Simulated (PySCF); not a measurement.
# Quadrupole couplings in Mo(C(OH)H)(CO)5 ([O+]#[C-]->[Mo](<-[C-]#[O+])(<-[C-]#[O+])(<-[C-]#[O+])(<-[C-]#[O+])<-[CH-]=[OH+], C6H2MoO6)

Geometry:
```tsv
atom	x (Å)	y (Å)	z (Å)
Mo1	-0.042	-0.052	-0.427
C2	-0.026	-0.062	1.659
O3	0.644	0.751	2.444
H4	-0.610	-0.791	2.263
H5	0.500	0.561	3.384
C6	-0.077	-0.081	-2.493
O7	-0.093	-0.094	-3.636
C8	2.009	-0.013	-0.429
O9	3.151	0.025	-0.411
C10	-2.090	-0.057	-0.388
O11	-3.234	-0.065	-0.362
C12	-0.004	1.997	-0.408
O13	0.019	3.140	-0.390
C14	-0.076	-2.096	-0.394
O15	-0.105	-3.240	-0.367
```

Method: field gradients with picture change at PBE0/pcSseg-1 (x2c-TZVPall-2c with s functions decontracted on Mo), spin–orbit X2C-1e with SNSO screening, gas phase, Gaussian nuclear model, structure from PBE0-D3(BJ)/def2-SVP; PySCF 2.14 with density-fitted X2C routines.

Quadrupole moments (barn): 95Mo -0.022, 17O -0.02558. Density functionals give field gradients at transition metals only roughly, most of all for d10 centres.

Problem. Give Vzz, the asymmetry η and eQq/h.

Solution. 
```
nucleus           atoms  Vzz (au)     η  eQq/h (MHz)
   95Mo             Mo1     0.570  0.98        -2.95
    17O              O3     1.430  0.01        -8.59
    17O              O7    -0.285  0.92         1.71
    17O  O9/O11/O13/O15    -0.270  0.11         1.62
```

Problem. What do the heavy atoms' gradients become without picture change?

Solution. 
| atoms | with picture change | without |
| --- | --- | --- |
| Mo1 | 0.570 | -0.578 |

Vzz in au. Without picture change the untransformed operator acts on decoupled orbitals, whose amplitude near the nucleus is too large.

Timing: the PySCF run behind this (15 atoms in its input) needed 10 min of wall time on one thread of Intel Xeon Platinum 8488C, with a peak memory of 2.3 GiB. The host was shared with other jobs, which can slow a run.
